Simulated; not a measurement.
Results of a calculation; reference values are marked as such.
All-electron atom: Nb4+ in [Kr] 4d1. Code: a radial shooting solver on a logarithmic mesh with Libxc functionals. Model: scalar-relativistic Kohn-Sham, PBE, spin-unpolarised, spherical densities, point nucleus.

Normalised radial functions P(r) = r R(r), r in bohr:

```
   r/bohr * 2p, o 4p, + 4d (the largest magnitude, 2.62, reaches the edge; | marks zero, & curves that meet)
 0.001831                             &
 0.002097                             &
 0.002384                             &
 0.002731                             &
 0.003129                             &
 0.003556                             &
 0.004074                             &
 0.004668                             &
 0.005305                             &*
 0.006078                             &*
 0.006908                             &*
 0.007914                             &*
 0.009067                             &*
  0.01031                             & *
  0.01181                             & *
  0.01353                             &  *
  0.01537                             +o  *
  0.01761                             +o  *
  0.02018                             +o   *
  0.02293                             +o     *
  0.02628                             +o      *
   0.0301                             + o       *
  0.03421                             + o         *
   0.0392                             + o           *
  0.04491                             +  o            *
  0.05104                             +  o              *
  0.05848                             +  o                 *
    0.067                             |+ o                   *
  0.07614                             |+  o                    *
  0.08724                             |+ o                      *
  0.09915                             |+ o                       *
   0.1136                             | +o                       *
   0.1301                             | &                       *
   0.1479                             |o +                    *
   0.1695                             o  +                  *
   0.1942                           o |   +             *
   0.2207                          o  |   +          *
   0.2528                         o   |   +      *
   0.2896                        o    |   +   *
   0.3292                       o     |   +*
   0.3771                        o    |  &
   0.4321                         o   | &
   0.4911                           o |&
   0.5626                             &o
   0.6446                           + *   o
   0.7326                         +   *     o
   0.8394                       +     *       o
   0.9616                      +      *         o
    1.093                     +       *          o
    1.252                    +        *         o
    1.423                    +        *        o
     1.63                     +       *      o
    1.868                      +      *    o
    2.123                       +     *   o
    2.432                        +    * o
    2.787                          +  *o
    3.167                           + *o
    3.629                            +&
    4.157                            +&
    4.725                             &
    5.413                             &
```

2p: eigenvalue -2396.5 eV, 0 radial nodes, <r> = 0.138 bohr, 90 % of the charge inside 0.224 bohr. 4p: eigenvalue -78.762 eV, 2 radial nodes at r = 0.165, 0.542 bohr, <r> = 1.25 bohr, 90 % of the charge inside 1.84 bohr. 4d: eigenvalue -43.418 eV, 1 radial node at r = 0.548 bohr, <r> = 1.61 bohr, 90 % of the charge inside 2.44 bohr.

The run behind this took 0.1 s (wall time) on one thread of Intel Xeon Platinum 8375C. The host was shared with other jobs.
